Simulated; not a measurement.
The palladium ion Pd4+, configuration [Kr] 4d6.

All-electron calculation, Dirac Kohn-Sham, LDA (Slater exchange, Perdew-Wang correlation), spin-unpolarised, spherical densities, point nucleus; open shells fill j = l - 1/2 first. Program: a radial shooting solver on a logarithmic mesh with Libxc functionals.

Energy parts (hartree):
part                        energy
total                  -5038.00522
kinetic                 5261.30989
electron-nucleus      -12127.02338
Hartree                 1965.09960
exchange-correlation    -137.39133

Orbitals (lengths in bohr, moments of r in powers of bohr; r(max) is where P^2 peaks):
orbital,occ.,eigenvalue (hartree),<r^2>,<r>,r(max),<1/r>
1s1/2,2,-888.6567,0.001374,0.03188,0.02067,48.19
2s1/2,2,-131.6326,0.02254,0.1381,0.1171,11.08
2p1/2,2,-122.3299,0.01687,0.1172,0.09052,11.06
2p3/2,4,-116.4815,0.01820,0.1222,0.09470,10.42
3s1/2,2,-25.50495,0.1651,0.3797,0.3424,3.858
3p1/2,2,-21.83054,0.1606,0.3715,0.3286,3.766
3p3/2,4,-20.81008,0.1700,0.3824,0.3385,3.610
3d3/2,4,-14.28094,0.1510,0.3556,0.2802,3.445
3d5/2,6,-14.07713,0.1539,0.3591,0.2830,3.404
4s1/2,2,-5.25161,0.9823,0.9318,0.8464,1.488
4p1/2,2,-4.09184,1.127,0.9937,0.8845,1.376
4p3/2,4,-3.91706,1.191,1.022,0.9087,1.328
4d3/2,4,-2.12222,1.815,1.246,1.036,1.062
4d5/2,2,-2.09903,1.847,1.257,1.045,1.051
5s1/2,0,-1.54615,5.493,2.218,2.048,0.5921
5p1/2,0,-1.24731,6.896,2.482,2.281,0.5274
5p3/2,0,-1.21777,7.191,2.535,2.334,0.5153
5d3/2,0,-0.79066,12.32,3.305,3.054,0.4009
5d5/2,0,-0.78658,12.45,3.322,3.073,0.3988
4f5/2,0,-0.67230,9.171,2.782,2.362,0.4466
4f7/2,0,-0.67198,9.187,2.785,2.364,0.4459

The highest occupied level is 4d5/2 at -57.118 eV. Summed over all electrons, <r^2> = 22.95 bohr^2, which gives a Langevin (diamagnetic) susceptibility term of -18.2 x 10^-6 cm^3/mol.

Timing: the calculation behind this took 0.13 s of wall time on one thread (processor not recorded).
